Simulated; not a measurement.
Values are calculated unless marked as measured or tabulated.
Effect of the nuclear size on neutral livermorium, [Rn] 5f14 6d10 7s2 7p4. Level of theory: Dirac Kohn-Sham, PBE, spin-unpolarised, spherical densities, finite nucleus; open shells are shared between the two j in proportion to 2j + 1; Fermi nuclear charge, rms radius 6.12 fm (a radial shooting solver on a logarithmic mesh with Libxc functionals). The rms radius is varied about that value; shifts are against it.

| rms radius (fm) | total energy shift (eV) | density at nucleus (e/bohr^3) | 1s1/2 shift (meV) | 2s1/2 shift (meV) | 6s1/2 shift (meV) | 6p1/2 shift (meV) | 7s1/2 shift (meV) | 7p1/2 shift (meV) | 7p3/2 shift (meV) |
|---|---|---|---|---|---|---|---|---|---|
| 5.0634 | -1340 | 6.135e+07 | -464000 | -104000 | -578 | -99.0 | -89.8 | -8.84 | 4.01 |
| 5.6267 | -625 | 5.508e+07 | -217000 | -48700 | -270 | -46.5 | -42.0 | -4.15 | 1.88 |
| 6.1226 | 0 | 5.052e+07 | 0.000 | 0.000 | 0.000 | 0.000 | 0.000 | 0.000 | 0.000 |
| 6.5573 | 547 | 4.71e+07 | 190000 | 42600 | 236 | 40.9 | 36.6 | 3.65 | -1.65 |
| 7.2798 | 1460 | 4.231e+07 | 506000 | 113000 | 626 | 109 | 97.2 | 9.74 | -4.40 |

Slopes of the eigenvalues against <r^2> in GHz/fm^2, as finite differences over the two radii next to the reference (eigenvalue slopes, not the field-shift constants of lines): 1s1/2 8680000, 2s1/2 1950000, 6s1/2 10800, 6p1/2 1860, 7s1/2 1680, 7p1/2 166, 7p3/2 -75.2.

Cost: 5 timed runs behind this needed 0.34 to 0.48 s of wall time each (median 0.46 s), on one thread (processor not recorded).
